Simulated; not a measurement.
Reactions of CH₇AlBNSi (`C[N]1B[SiH2][AlH]1`).

Calculated with an electronic-structure code (gas phase, PBE0-D4/def2-TZVP geometries, no zero-point term in ΔE). CCSD(T)/CBS adds triple-zeta CCSD(T) − MP2 to the extrapolated MP2 energy (def2 sets, frozen cores). This one scheme is used for every species, atoms too. Functionals use def2-TZVPP. B3LYP here is the variant with VWN-RPA as its local correlation; programs differ in this. No spin–orbit coupling; open shells (•) take unrestricted orbitals. Spin–orbit coupling would lower the free atoms: a little for Al, B, C, Si. Bonds to Ge are less sure, by a few kJ/mol each and by 10 to 20 or more in all where they break to atoms, as the def2 sets lack core-valence functions. Scalar relativity is left out up to krypton. One conformer a species, not always the lowest.

```tsv
reaction	CCSD(T)/CBS(def2) (kcal/mol)
`C[N]1B[SiH2][AlH]1` → Al• + B• + C• + 7 H• + N• + Si•	983.8
`C[N]1B[SiH2][AlH]1` + `[SiH3][GeH3]` → `C[SiH2][GeH3]` + `B1[NH][AlH][SiH2]1`	?
`C[N]1B[SiH2][AlH]1` → `B1[NH][AlH][SiH2]1` + `[CH2]` (triplet)	96.7
`C[N]1B[SiH2][AlH]1` + `[CH3][Al]([OH])[OH]` → `C[O][Al]([CH3])[OH]` + `B1[NH][AlH][SiH2]1`	7.5
```

Problem. Fill in the missing values. (Estimate.)

Solution. The calculation gave: `C[N]1B[SiH2][AlH]1` + `[SiH3][GeH3]` → `C[SiH2][GeH3]` + `B1[NH][AlH][SiH2]1`: -16.9 kcal/mol.

Largest T1 diagnostic: 0.018, for Al•.

Wall-clock times of runs on species here (3 to 12 atoms): PBE0-D4/def2-TZVPP single point (7 runs), 0.5 to 3.6 s each; PBE0-D4/def2-TZVP vibrational analysis (7 runs), 1.9 s to 3 min each. They ran on 2 to 4 threads of various AMD EPYC, Arm Neoverse and Intel Xeon processors (where recorded). Some hosts were shared, so the times are rough. The program was a development build.
